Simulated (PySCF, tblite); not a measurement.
Isomers of C5H10FNSi2, one GFN2-xTB conformer each. Single-point energies are computed at PBE0/pcSseg-1 (PySCF, gas phase, no added dispersion term), electronic only.

Question: Rank them by PBE0/pcSseg-1 energy, lowest first (kJ/mol).
A. `[CH3:1][C@H:2]([SiH3:3])[SiH2:4]/[C:5]([C:6]#[N:7])=[CH:8]\[F:9]` with C1–C2–Si4–C5 -175°, C2–Si4–C5–C6 85°
B. `[CH:1]#[C:2][C:3]1([Si@@H:4]([F:5])[NH:6][SiH3:7])[CH2:8][CH2:9]1` with C2–C3–Si4–F5 164°, C3–Si4–N6–Si7 50°

Answer: B (0.0), A (142.1).

As drawn, the lower has a three-membered ring, a C≡C bond and an N–H bond, which the higher lacks; the higher has a C≡N group and a C=C bond outside aromatic rings, which the lower lacks. GFN2-xTB itself gives, in the same order: 0.0, 252.3. Both levels put the same isomer lowest.

Question: Which frontier levels, dipoles and rotational constants go with these structures?

Answer: 
| SMILES | HOMO (eV, PBE0/pcSseg-1) | LUMO (eV) | dipole (D) | A, B, C (MHz) |
| --- | --- | --- | --- | --- |
| C#CC1([Si@@H](F)N[SiH3])CC1 | -7.34 | 0.22 | 0.95 | 1318, 996.5, 694.0 |
| C[C@H]([SiH3])[SiH2]/C(C#N)=C\F | -8.07 | -1.63 | 2.89 | 1379, 782.4, 638.2 |

Question: What happens when harmonic zero-point energies from GFN2-xTB frequencies are added?

Answer: 
```
                         SMILES  ZPE (kJ/mol)  electronic (kJ/mol)  with ZPE (kJ/mol)
    C#CC1([Si@@H](F)N[SiH3])CC1         342.3                  0.0                0.0
C[C@H]([SiH3])[SiH2]/C(C#N)=C\F         335.7                142.1              135.5
```

The zero-point energies span 6.6 kJ/mol. The order is unchanged.

Wall-clock times with 19 atoms in the input: PBE0/pcSseg-1 NMR shielding in PySCF (2 runs), 28 to 76 s each. They ran on one thread of AMD EPYC 9R45 or Arm Neoverse N1. Each time covers all that its run computed. The hosts were shared with other jobs, which can slow a run.
